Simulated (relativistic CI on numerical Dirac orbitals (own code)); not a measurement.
## Level scheme of Ce VI

Method of calculation: Dirac-Coulomb-Breit CI, orbitals from a KLI potential per configuration, a model potential for QED, valence Slater integrals scaled by 0.85, P86 correlation estimate, and configurations built on the next ion tied to the tabulated ionisation energy (semi-empirical) (own radial code, finite nucleus).

Configuration list (outside the closed core [Kr] 4d10): 5s2 5p5, 5s2 5p4 5d, 5s2 5p4 6s, 5s2 5p4 6p, 5s2 5p4 6d, 5s2 5p4 7s, 5s2 5p4 5f, 5s2 5p4 6f, 5s 5p6, 5s2 5p3 4f2, 5s2 5p4 4f, 5s2 5p3 5d2, 5s 5p5 5d, 5s2 5p3 4f 5d, 5p5 4f2, 5s 5p5 4f, 5s2 5p4 5g, 5s 5p4 4f2, 5s 5p5 5f, 5p5 5d2, 5p6 4f, 5s 5p4 4f 5d, 5s2 5p3 5f2, 5s2 5p3 4f 5f. Levels of other configurations are missing.

| No. | Configuration | Term | J | E (eV) | % | Next component (%) | Landé g | jj configuration (%) |
| --- | --- | --- | --- | --- | --- | --- | --- | --- |
| 41 | 5s2 5p4 5d | 2P | 1/2 | 25.0522 | 46 | 38 4P | 1.432 | 5p1/2 5p3/2^3 5d3/2 (49) |
| 42 | 5s2 5p4 5d | 4P | 1/2 | 25.1820 | 43 | 41 4D | 1.282 | 5p1/2 5p3/2^3 5d3/2 (69) |
| 43 | 5s2 5p4 5d | 4F | 5/2 | 25.4108 | 74 | 11 2D | 1.072 | 5p1/2 5p3/2^3 5d3/2 (45) |
| 44 | 5s2 5p4 5d | 4F | 3/2 | 25.5227 | 57 | 20 4P | 0.772 | 5p1/2 5p3/2^3 5d3/2 (36) |
| 45 | 5s2 5p4 5d | 4P | 5/2 | 25.7206 | 50 | 24 2F | 1.317 | 5p3/2^2 5d5/2 (69) |
| 46 | 5s2 5p4 5d | 2D | 3/2 | 25.9285 | 30 | 28 4D | 1.127 | 5p1/2 5p3/2^3 5d3/2 (64) |
| 47 | 5s2 5p4 5d | 4F | 7/2 | 26.2508 | 48 | 24 2F | 1.228 | 5p1/2 5p3/2^3 5d5/2 (87) |
| 48 | 5s2 5p4 5d | 2P | 3/2 | 26.9294 | 52 | 27 4P | 1.335 | 5p1/2 5p3/2^3 5d5/2 (91) |
| 49 | 5s2 5p4 5d | 2D | 5/2 | 27.0887 | 51 | 14 2F | 1.221 | 5p1/2 5p3/2^3 5d5/2 (54) |
| 50 | 5s2 5p4 5d | 2G | 7/2 | 27.1876 | 60 | 31 2F | 0.992 | 5p1/2 5p3/2^3 5d3/2 (93) |
| 51 | 5s2 5p4 5d | 2G | 9/2 | 27.4180 | 78 | 18 4F | 1.153 | 5p1/2 5p3/2^3 5d5/2 (94) |
| 52 | 5s2 5p4 5d | 2F | 5/2 | 27.4236 | 78 | 13 4P | 0.975 | 5p1/2 5p3/2^3 5d5/2 (47) |
| 53 | 5s2 5p3 4f2‡ | 6H° | 9/2 | 28.1416 | 62 | 16 4H° | 1.033 | 5p3/2 4f5/2^2 (46) |
| 54 | 5s2 5p3 4f2‡ | 6H° | 7/2 | 28.1695 | 66 | 13 4H° | 0.835 | 5p3/2 4f5/2^2 (59) |
| 55 | 5s2 5p3 4f2‡ | 6H° | 11/2 | 28.2077 | 64 | 15 4H° | 1.161 | 5p3/2 4f5/2 4f7/2 (49) |
| 56 | 5s2 5p3 4f2‡ | 6H° | 5/2 | 28.2632 | 80 | 16 4G° | 0.350 | 5p3/2 4f5/2^2 (50) |
| 57 | 5s2 5p4 5d | 2F | 5/2 | 28.3063 | 53 | 33 2D | 1.029 | 5p1/2 5p3/2^3 5d5/2 (70) |
| 58 | 5s2 5p3 4f2‡ | 6H° | 13/2 | 28.3620 | 71 | 15 4I° | 1.242 | 5p3/2 4f5/2 4f7/2 (46) |
| 59 | 5s2 5p3 4f2‡ | 6H° | 15/2 | 28.5859 | 78 | 18 4I° | 1.300 | 5p3/2 4f7/2^2 (52) |
| 60 | 5s2 5p3 4f2‡ | 6F° | 3/2 | 28.7896 | 69 | 13 4F° | 0.995 | 5p3/2 4f5/2^2 (43) |
| 61 | 5s2 5p3 4f2‡ | 6F° | 1/2 | 28.7989 | 73 | 24 4D° | -0.465 | 5p3/2 4f5/2^2 (45) |
| 62 | 5s2 5p3 4f2‡ | 6F° | 5/2 | 28.8218 | 70 | 17 4F° | 1.247 | 5p3/2 4f5/2 4f7/2 (39) |
| 63 | 5s2 5p3 4f2‡ | 6F° | 7/2 | 28.8716 | 66 | 14 4F° | 1.308 | 5p3/2 4f5/2 4f7/2 (43) |
| 64 | 5s2 5p3 4f2‡ | 6F° | 11/2 | 28.8814 | 52 | 32 4G° | 1.337 | 5p3/2 4f5/2 4f7/2 (53) |
| 65 | 5s2 5p3 4f2‡ | 6F° | 9/2 | 28.9165 | 57 | 14 4G° | 1.286 | 5p3/2 4f5/2 4f7/2 (69) |
| 66 | 5s2 5p4 5d | 2F | 7/2 | 28.9620 | 87 | 4 2G | 1.141 | 5p1/2 5p3/2^3 5d5/2 (90) |
| 67 | 5s2 5p3 4f2‡ | 4H° | 9/2 | 29.1131 | 25 | 24 4I° | 0.984 | 5p3/2 4f5/2 4f7/2 (52) |
| 68 | 5s2 5p3 4f2‡ | 4H° | 7/2 | 29.1617 | 26 | 22 2G° | 0.920 | 5p3/2 4f5/2 4f7/2 (57) |
| 69 | 5s2 5p3 4f2‡ | 4H° | 11/2 | 29.4778 | 30 | 21 4G° | 1.186 | 5p3/2 4f7/2^2 (56) |
| 70 | 5s2 5p3 4f2‡ | 4G° | 9/2 | 29.6418 | 37 | 20 2G° | 1.145 | 5p3/2 4f7/2^2 (66) |
| 71 | 5s2 5p3 4f2‡ | 4F° | 3/2 | 29.6440 | 61 | 18 4D° | 0.669 | 5p3/2 4f5/2 4f7/2 (72) |
| 72 | 5s2 5p3 4f2‡ | 2H° | 11/2 | 29.8514 | 25 | 23 4G° | 1.111 | 5p3/2 4f5/2^2 (51) |
| 73 | 5s2 5p3 4f2‡ | 4H° | 7/2 | 29.8569 | 35 | 27 4G° | 0.923 | 5p3/2 4f5/2 4f7/2 (67) |
| 74 | 5s2 5p3 4f2‡ | 4G° | 5/2 | 29.8820 | 41 | 21 4F° | 0.893 | 5p3/2 4f5/2 4f7/2 (66) |
| 75 | 5s2 5p3 4f2‡ | 4G° | 5/2 | 30.1504 | 33 | 23 4F° | 0.971 | 5p3/2 4f7/2^2 (57) |
| 76 | 5s2 5p3 4f2‡ | 4G° | 9/2 | 30.2131 | 33 | 21 4F° | 1.123 | 5p3/2 4f5/2 4f7/2 (51) |
| 77 | 5s2 5p3 4f2‡ | 4H° | 13/2 | 30.3820 | 54 | 15 2I° | 1.153 | 5p3/2 4f5/2 4f7/2 (41) |
| 78 | 5s2 5p3 4f2‡ | 4D° | 7/2 | 30.4604 | 39 | 21 6P° | 1.347 | 5p3/2 4f5/2 4f7/2 (35) |
| 79 | 5s2 5p3 4f2‡ | 4G° | 11/2 | 30.5511 | 25 | 22 2H° | 1.068 | 5p3/2 4f5/2 4f7/2 (49) |
| 80 | 5s2 5p4 5d | 2D | 3/2 | 30.5656 | 55 | 26 2P | 0.900 | 5p1/2 5p3/2^3 5d5/2 (36) |
| 81 | 5s2 5p3 4f2‡ | 4F° | 7/2 | 30.6151 | 45 | 18 4H° | 1.091 | 5p3/2 4f5/2^2 (30) |
| 82 | 5s2 5p3 4f2‡ | 6P° | 3/2 | 30.6716 | 50 | 35 4P° | 2.038 | 5p3/2 4f5/2 4f7/2 (35) |
| 83 | 5s2 5p3 4f2‡ | 2F° | 5/2 | 30.7612 | 31 | 16 4F° | 1.088 | 5p3/2 4f5/2 4f7/2 (65) |
| 84 | 5s2 5p3 4f2‡ | 6P° | 5/2 | 30.8444 | 38 | 28 4P° | 1.510 | 5p3/2 4f5/2 4f7/2 (36) |
| 85 | 5s2 5p3 4f2‡ | 4P° | 1/2 | 30.9030 | 51 | 20 4D° | 1.672 | 5p3/2 4f5/2 4f7/2 (62) |

Energies count from the lowest computed level; ° marks odd parity. Filled j subshells are mostly left out of the jj labels. ‡ marks configurations that were not tied to measured data.

The mean weight of the leading LS term, summed over parents, in these 45 levels is 52 %, and that of the leading jj configuration (from the same eigenvectors) 56 %.

Configurations that consist of the next ion and one excited electron were tied to the tabulated ionisation energy; Rydberg ones are usually within 1,000 to 3,000 cm⁻¹ and the lowest ones within about 6,000 (9,000 in d shells), while levels on excited terms of the next ion carry the error of that term, and the other configurations can be misplaced by 10,000 cm⁻¹ or more. Rates follow the energies as ν³ (E1, M1) or ν⁵ (E2), so rates, branching and lifetimes can be off by large factors. Levels and lines within the n = 5 or 6 shells can be off by up to 10 % or somewhat more, and those that change n by about 2 %, since core polarisation is missing. 1 of the 1 excited levels that our extract of the measured tables holds in this range could be paired (the sources list more); they are missed by 7049 cm⁻¹ on average and 7049 at most, and levels without a partner can miss by more. Some levels of the ground configuration have no partner and can miss by 10 % or more. Levels that differ in their count of f electrons can be misplaced by several ten thousand cm⁻¹, since the correlation energy of f electrons is missing or only estimated; rates across such gaps can be off by orders of magnitude.

LS names give the leading component of a level, which can be under half, so a name can repeat, a term be missing and a line seem to break the LS rules.

The calculation behind this took 8.7 s on one thread (processor not recorded).
